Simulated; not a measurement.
One change: `C[Si](C)(C)[Al]([F])[Cl]` becomes `C[Si](C)(C)[O][Cu]`.

PBE0-D4/def2-TZVP geometries, multiplicity 1. Each molecule was computed in one conformer, which needn't be the lowest.

Scalar relativity is left out up to krypton.

```
                                      property  `C[Si](C)(C)[Al]([F])[Cl]`
           HOMO–LUMO gap (PBE/def2-TZVPP) / eV                        4.39
          HOMO–LUMO gap (PBE0/def2-TZVPP) / eV                        6.23
         HOMO energy (ωB97M-V/def2-TZVPP) / eV                       -9.54
         HOMO–LUMO gap (B3LYP/def2-TZVPP) / eV                        5.89
size of the dipole moment (PBE/def2-TZVPP) / D                        3.18
             HOMO energy (PBE/def2-TZVPP) / eV                       -6.44
```

Task: Give the same properties after the change, and the shifts. (An estimate is asked.)

Result: the program gave:
```json
{"property": "HOMO–LUMO gap (PBE/def2-TZVPP) / eV", "`C[Si](C)(C)[O][Cu]`": "1.65", "shift": "-2.74"}
{"property": "HOMO–LUMO gap (PBE0/def2-TZVPP) / eV", "`C[Si](C)(C)[O][Cu]`": "4.06", "shift": "-2.17"}
{"property": "HOMO energy (ωB97M-V/def2-TZVPP) / eV", "`C[Si](C)(C)[O][Cu]`": "-9.16", "shift": "0.38"}
{"property": "HOMO–LUMO gap (B3LYP/def2-TZVPP) / eV", "`C[Si](C)(C)[O][Cu]`": "3.48", "shift": "-2.41"}
{"property": "size of the dipole moment (PBE/def2-TZVPP) / D", "`C[Si](C)(C)[O][Cu]`": "3.48", "shift": "0.30"}
{"property": "HOMO energy (PBE/def2-TZVPP) / eV", "`C[Si](C)(C)[O][Cu]`": "-5.40", "shift": "1.04"}
```

With PBE0 the HOMO rises by 0.74 eV and the LUMO falls by 1.44 eV, so the gap narrows by about 2.18 eV. PBE moves the HOMO by 1.04 eV and ωB97M-V by 0.38 eV. Dipoles are sizes alone; their direction can turn.

B3LYP here is the variant with VWN-RPA as its local correlation; programs differ in this.

Positive LUMOs are unbound, so they and the gaps depend on the basis.

Wall times of runs on species here (15 to 16 atoms): B97M-V/def2-TZVPP single point (2 runs), 6.5 to 18 s each; PBE0-D4/def2-TZVPP single point (2 runs), 3.9 to 22 s each; wB97M-V/def2-TZVPP single point (2 runs), 10 to 19 s each; PBE0-D4/def2-TZVP relaxation (2 runs), 28 to 39 s each; PBE0-D4/def2-TZVP vibrational analysis (2 runs), 2.3 to 3 min each. They ran on one NVIDIA H100 GPU, with 2 threads of AMD EPYC 7R13 (where recorded). Some hosts and some GPUs were shared, so the times are rough. The program was a development build.
